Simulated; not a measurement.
The neodymium ion Nd+, configuration [Xe] 4f4 6s1. Calculated with a radial shooting solver on a logarithmic mesh with Libxc functionals: Dirac Kohn-Sham, exchange-only B88, spin-unpolarised, spherical densities, point nucleus; open shells fill j = l - 1/2 first.

Spin-orbit splittings of the eigenvalues, e(l+1/2) - e(l-1/2), with zeta = 2 splitting/(2l+1) and mean radii in bohr:

| shell | occ. | splitting (eV) | zeta (eV) | <r> j=l-1/2 | <r> j=l+1/2 |
|---|---|---|---|---|---|
| 2p | 6 | 520.3 | 346.9 | 0.08421 | 0.09062 |
| 3p | 6 | 103.8 | 69.23 | 0.2556 | 0.2681 |
| 3d | 10 | 22.45 | 8.980 | 0.2394 | 0.2433 |
| 4p | 6 | 22.54 | 15.02 | 0.6238 | 0.6521 |
| 4d | 10 | 3.979 | 1.591 | 0.7017 | 0.7118 |
| 4f | 4 | 0.4006 | 0.1145 | 1.113 | 1.135 |
| 5p | 6 | 3.022 | 2.015 | 1.668 | 1.761 |
| 5d | 0 | 0.1958 | 0.07833 | 2.931 | 2.999 |
| 6p | 0 | 0.2692 | 0.1795 | 5.098 | 5.330 |

The calculation behind this took 0.15 s of wall time on one thread (processor not recorded).
